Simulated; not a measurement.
Reactions of C4H12FInN2, SMILES `C[N](C)[In]([F])[N](C)C`.

Calculated with an electronic-structure code (gas phase, PBE0-D4/def2-TZVP geometries, no zero-point term in ΔE). CCSD(T)/CBS is the MP2 limit (def2-TZVPP, def2-QZVPP) plus CCSD(T) − MP2 in def2-TZVPP, frozen cores. This one scheme is used for every species, atoms too. For atomizations the MP2-based limit and the directly extrapolated one differ by several kJ/mol either way, and by 10 to 25 for some Ge, Se and Sn compounds, so smaller differences from it don't rank the levels. DFT in def2-TZVPP. Open shells (•) are unrestricted, without spin–orbit coupling. Spin–orbit coupling would lower the free atoms: a little for C, F; strongly for In. Elements past krypton have def2 core potentials. Bonds to In are less sure, by a few kJ/mol each and by 10 to 20 or more in all where they break to atoms, as the def2 sets lack core-valence functions. Each species was taken in one conformer, which may not be the lowest.

```tsv
reaction	ωB97M-V (kcal/mol)	PBE-D4 (kcal/mol)	CCSD(T)/CBS(def2) (kcal/mol)
`C[N](C)[In]([F])[N](C)C` + HCl → `C[N](C)[In]([Cl])[N](C)C` + H–F	-14.1	-13.2	-15.0
`C[N](C)[In]([F])[N](C)C` → 4 C• + F• + 12 H• + In• + 2 N•	1738.0	1772.1	1738.6
`C[N](C)[In]([F])[N](C)C` + H₂ → `C[N](C)[InH][F]` + `CNC`	-9.3	-8.1	-5.4
`C[N](C)[In]([F])[N](C)C` + H₂O → `C[N](C)[In]([OH])[F]` + `CNC`	-6.2	-5.8	-3.9
`C[N](C)[In]([F])[N](C)C` → `C[N](C)[InH][F]` + `C=NC`	22.5	22.6	25.4
`C[N](C)[In]([F])[N](C)C` + `CNC` → `C[N](C)[In]([N](C)C)[N](C)C` + H–F	18.4	18.0	15.5
`C[N](C)[In]([F])[N](C)C` + H₂S → `C[N](C)[In]([F])[SH]` + `CNC`	-22.5	-22.2	-20.4
`C[N](C)[In]([F])[N](C)C` + H₂S → `C[N](C)[In]([SH])[N](C)C` + H–F	-5.5	-5.8	-6.8
```

Largest T1 diagnostic: 0.016, for `C[N](C)[InH][F]`.

Wall-clock times of runs on species here (2 to 28 atoms): CCSD(T)/def2-QZVPP single point (5 runs), 0.15 to 8 s each on 2 threads; PBE0-D4/def2-TZVP relaxation (14 runs), 0.15 s to 1.8 min each on 2 to 4 threads, plus one NVIDIA H100 GPU for 6 of the runs. They ran on AMD EPYC 7R13 or Intel Xeon Platinum 8488C (where recorded). Some hosts and some GPUs were shared with other jobs. The program was a development build.
